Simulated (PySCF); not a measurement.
**Ionisation energy of Fm⁸⁶⁺ by level of theory**

Fm⁸⁶⁺ [Ne] 3s2 3p2 (3P) → Fm⁸⁷⁺ [Ne] 3s2 3p1 (2P), as a difference of total energies. Calculation: PySCF 2.14, in an even-tempered Gaussian basis (16 s from 33 bohr⁻², ratio 2.5; 13 p from 43 bohr⁻², ratio 2.5; 4 d from 160 bohr⁻², ratio 2.7; 4 f from 240 bohr⁻², ratio 2.7); the spin-free X2C one-electron Hamiltonian (Gaussian nucleus). Correlated levels: outer shells: 1s2 frozen; virtual orbitals above 40 to 60 times the deepest correlated orbital energy dropped. The calculations carry no spin-orbit coupling.

| method | ionisation energy (eV) |
| --- | --- |
| UHF | 13063.1 |
| MP2 (outer shells) | 13064.1 |
| SCS-MP2 (outer shells) | 13063.9 |
| CCSD (outer shells) | 13064.1 |
| CCSD(T) (outer shells) | 13064.1 |

Spin-orbit coupling is strong in these open shells (close to jj coupling). The scalar numbers leave it out and a first-order estimate fails, so it can dominate the gap to the real levels.

Breit and QED terms and the two-electron picture change are absent.

For comparison: 14180 ± 240 eV (theoretical estimate listed by NIST; NIST Atomic Spectra Database, ionization energies).
